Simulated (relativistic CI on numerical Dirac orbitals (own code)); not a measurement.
**Bh XCVIII: computed level list**

Computed by Dirac-Coulomb-Breit CI, KLI orbitals optimised for each configuration, model QED (radiative potential, 1s self-energy scaled to tabulated hydrogen-like ionisation energies), unscaled Slater integrals (own radial code, finite nucleus).

CI space (outside the closed core 1s2): 2s2.2p6, 2s2.2p5.3s, 2s2.2p5.3p, 2s2.2p5.3d, 2s.2p6.3s, 2s.2p6.3p, 2s2.2p5.4s, 2s2.2p5.4p, 2s.2p6.3d, 2s2.2p5.4d, 2s2.2p4.3s2, 2s2.2p5.4f, 2s2.2p4.3s.3p, 2s2.2p5.5s, 2s2.2p4.3s.3d, 2s2.2p5.5p, 2s2.2p4.3p2, 2s2.2p5.5d, 2s2.2p5.5f, 2s2.2p5.5g, 2s2.2p4.3p.3d, 2s2.2p4.3d2, 2s.2p5.3s2, 2s.2p6.4s, 2s.2p6.4p, 2s.2p5.3s.3p, 2s.2p6.4d, 2s.2p6.4f, 2s.2p5.3s.3d, 2s.2p5.3p2, 2s.2p5.3p.3d, 2s.2p6.5s, 2s.2p6.5p, 2s.2p6.5d, 2s.2p6.5f, 2s.2p6.5g. Levels of other configurations are missing.

```
No.  Configuration  Term  J   E (eV)    %       jj configuration (%)
  1        2s2.2p6    1S  0      0.0  100               closed (100)
  2     2s2.2p5.3s   3P°  2  16923.6  100           2p3/2^3 3s (100)
  3     2s2.2p5.3s   1P°  1  16939.2   67           2p3/2^3 3s (100)
  4     2s2.2p5.3p    3D  2  17195.8   50        2p3/2^3 3p1/2 (100)
  5     2s2.2p5.3p    3P  1  17197.6   50        2p3/2^3 3p1/2 (100)
  6     2s2.2p5.3p    3D  3  19607.3  100        2p3/2^3 3p3/2 (100)
  7     2s2.2p5.3p    1P  1  19609.6   56        2p3/2^3 3p3/2 (100)
  8     2s2.2p5.3p    3P  2  19631.3   67        2p3/2^3 3p3/2 (100)
  9     2s2.2p5.3p    1S  0  19730.8   65        2p3/2^3 3p3/2 (100)
 10     2s2.2p5.3d   3P°  0  19864.9  100        2p3/2^3 3d3/2 (100)
 11     2s2.2p5.3d   3F°  3  19871.1   53        2p3/2^3 3d3/2 (100)
 12     2s2.2p5.3d   3P°  1  19878.0   58        2p3/2^3 3d3/2 (100)
 13     2s2.2p5.3d   3D°  2  19890.0   54        2p3/2^3 3d3/2 (100)
 14     2s2.2p5.3d   3F°  4  20335.0  100        2p3/2^3 3d5/2 (100)
 15     2s2.2p5.3d   1D°  2  20349.6   47        2p3/2^3 3d5/2 (100)
 16     2s2.2p5.3d   3D°  3  20364.6   71        2p3/2^3 3d5/2 (100)
 17     2s2.2p5.3d   1P°  1  20405.4   62        2p3/2^3 3d5/2 (100)
 18     2s2.2p5.4s   3P°  2  25421.4  100           2p3/2^3 4s (100)
 19     2s2.2p5.4s   1P°  1  25425.7   65            2p3/2^3 4s (98)
 20     2s2.2p5.3s   3P°  0  25460.0  100     2p1/2 2p3/2^4 3s (100)
 21     2s2.2p5.3s   3P°  1  25462.4   65      2p1/2 2p3/2^4 3s (98)
 22     2s2.2p5.4p    3D  2  25530.5   50        2p3/2^3 4p1/2 (100)
 23     2s2.2p5.4p    3P  1  25531.3   50        2p3/2^3 4p1/2 (100)
 24     2s2.2p5.3p    3D  1  25712.3   74  2p1/2 2p3/2^4 3p1/2 (100)
 25     2s2.2p5.3p    3P  0  25816.9   65   2p1/2 2p3/2^4 3p1/2 (99)
 26      2s.2p6.3s    3S  1  26334.6   99                 2s 3s (99)
 27      2s.2p6.3s    1S  0  26406.6   96                 2s 3s (96)
 28     2s2.2p5.4p    3D  3  26516.3  100        2p3/2^3 4p3/2 (100)
 29     2s2.2p5.4p    1P  1  26519.4   55         2p3/2^3 4p3/2 (99)
 30     2s2.2p5.4p    3P  2  26525.4   67        2p3/2^3 4p3/2 (100)
 31     2s2.2p5.4p    1S  0  26566.4   64         2p3/2^3 4p3/2 (96)
 32      2s.2p6.3p   3P°  1  26604.8   51              2s 3p1/2 (76)
 33     2s2.2p5.4d   3P°  0  26605.8   53         2p3/2^3 4d3/2 (53)
 34     2s2.2p5.4d   3F°  3  26615.9   53        2p3/2^3 4d3/2 (100)
 35     2s2.2p5.4d   3P°  1  26622.7   43         2p3/2^3 4d3/2 (76)
 36     2s2.2p5.4d   3D°  2  26622.8   54        2p3/2^3 4d3/2 (100)
 37      2s.2p6.3p   3P°  0  26623.1   53              2s 3p1/2 (53)
 38     2s2.2p5.4d   3F°  4  26816.6  100        2p3/2^3 4d5/2 (100)
 39     2s2.2p5.4d   1D°  2  26822.0   47        2p3/2^3 4d5/2 (100)
 40     2s2.2p5.4d   3D°  3  26827.7   71        2p3/2^3 4d5/2 (100)
 41     2s2.2p5.4d   1P°  1  26842.1   62        2p3/2^3 4d5/2 (100)
 42     2s2.2p5.4f    3G  4  26865.3   53        2p3/2^3 4f5/2 (100)
 43     2s2.2p5.4f    3D  1  26866.3  100        2p3/2^3 4f5/2 (100)
 44     2s2.2p5.4f    3F  2  26869.8   50        2p3/2^3 4f5/2 (100)
 45     2s2.2p5.4f    3F  3  26871.4   50        2p3/2^3 4f5/2 (100)
```

Energies count from the lowest computed level; ° marks odd parity. Filled j subshells are mostly left out of the jj labels.

The mean weight of the leading LS term, summed over parents, in these 45 levels is 69 %, and that of the leading jj configuration (from the same eigenvectors) 96 %, so jj coupling describes them better and the LS labels are nominal.

At this charge energies of transitions that change n are usually good to better than 1 %, and those within a shell (Δn = 0) to a few per cent.

LS names give the leading component of a level, which can be under half, so a name can repeat, a term be missing and a line seem to break the LS rules.

Timing: the calculation behind this needed 3 s on one thread (processor not recorded).
